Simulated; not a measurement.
Removal energies from the rutherfordium ion Rf14+, [Hg] 5f(5/2: 6, 7/2: 2) 6p(1/2: 2, 3/2: 0), by Delta-SCF beside the eigenvalue of the level emptied. Calculated with a radial shooting solver on a logarithmic mesh with Libxc functionals: Dirac Kohn-Sham, PBE, spin-unpolarised, spherical densities, finite nucleus; Fermi nuclear charge, rms radius of each element as measured or else 0.836 A^(1/3) + 0.57 fm. Sub-shells are occupied by j as written (lower j first in brackets).

5f7/2: final configuration [Hg] 5f(5/2: 6, 7/2: 1) 6p(1/2: 2, 3/2: 0); Delta-SCF (eV) 277.56; -eigenvalue (eV) 264.34
5f5/2: final configuration [Hg] 5f(5/2: 5, 7/2: 2) 6p(1/2: 2, 3/2: 0); Delta-SCF (eV) 281.78; -eigenvalue (eV) 268.40
6p1/2: final configuration [Hg] 5f(5/2: 6, 7/2: 2) 6p(1/2: 1, 3/2: 0); Delta-SCF (eV) 288.02; -eigenvalue (eV) 277.68
6s1/2: final configuration [Xe] 4f14 5d10 5f(5/2: 6, 7/2: 2) 6s1 6p(1/2: 2, 3/2: 0); Delta-SCF (eV) 321.32; -eigenvalue (eV) 310.49

Cost: 5 timed runs behind this took 0.25 to 0.26 s of wall time each (median 0.26 s), on one thread (processor not recorded).
